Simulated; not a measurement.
Values are calculated unless marked as measured or tabulated.
Np2+, 91 electrons, occupied as [Hg] 5f5 6p5.5 7p0.5 (fractional occupations, a model configuration). Level of theory: Dirac Kohn-Sham, BP86, spin-unpolarised, spherical densities, finite nucleus; open shells fill j = l - 1/2 first; Fermi nuclear charge, rms radius 5.7436 fm (a radial shooting solver on a logarithmic mesh with Libxc functionals).

Normalised radial functions P(r) = r R(r) (large component), r in bohr:

r,5d5/2,7p1/2
0.00197,0.0001,0.0079
0.002312,0.0002,0.0092
0.002713,0.0003,0.0108
0.003183,0.0004,0.0127
0.003736,0.0007,0.0150
0.004419,0.0011,0.0178
0.005186,0.0016,0.0210
0.006086,0.0026,0.0247
0.007142,0.0039,0.0290
0.008448,0.0062,0.0342
0.009914,0.0095,0.0397
0.01163,0.0143,0.0455
0.01365,0.0215,0.0515
0.01602,0.0320,0.0572
0.01895,0.0478,0.0620
0.02224,0.0692,0.0645
0.0261,0.0983,0.0639
0.03063,0.1369,0.0587
0.03594,0.1862,0.0478
0.04252,0.2492,0.0292
0.0499,0.3175,0.0050
0.05856,0.3877,-0.0239
0.06872,0.4489,-0.0536
0.08064,0.4851,-0.0778
0.09539,0.4748,-0.0893
0.1119,0.3987,-0.0797
0.1314,0.2460,-0.0469
0.1542,0.0216,0.0054
0.1809,-0.2447,0.0647
0.214,-0.5086,0.1128
0.2511,-0.6697,0.1235
0.2947,-0.6745,0.0877
0.3458,-0.4881,0.0100
0.4058,-0.1289,-0.0851
0.4801,0.3534,-0.1632
0.5634,0.7984,-0.1803
0.6611,1.1187,-0.1242
0.7759,1.2460,-0.0068
0.9105,1.1767,0.1341
1.077,0.9533,0.2535
1.264,0.6830,0.2967
1.483,0.4302,0.2501
1.741,0.2370,0.1190
2.059,0.1083,-0.0793
2.416,0.0435,-0.2821
2.836,0.0145,-0.4535
3.327,0.0039,-0.5581
3.905,0.0008,-0.5793
4.619,0.0001,-0.5150
5.421,0.0000,-0.3948
6.361,0.0000,-0.2565
7.465,0.0000,-0.1395
8.76,0.0000,-0.0629
10.36,0.0000,-0.0216
12.16,0.0000,-0.0060
14.27,0.0000,-0.0012

5d5/2: eigenvalue -111.60 eV, 2 radial nodes at r = 0.156, 0.425 bohr, <r> = 0.878 bohr, 90 % of the charge inside 1.28 bohr. 7p1/2: eigenvalue -11.625 eV, 5 radial nodes at r = 0.0514, 0.152, 0.352, 0.782, 1.93 bohr, <r> = 4.13 bohr, 90 % of the charge inside 5.87 bohr.

Time and hardware: the run behind this took 0.27 s of wall time on one thread (processor not recorded).
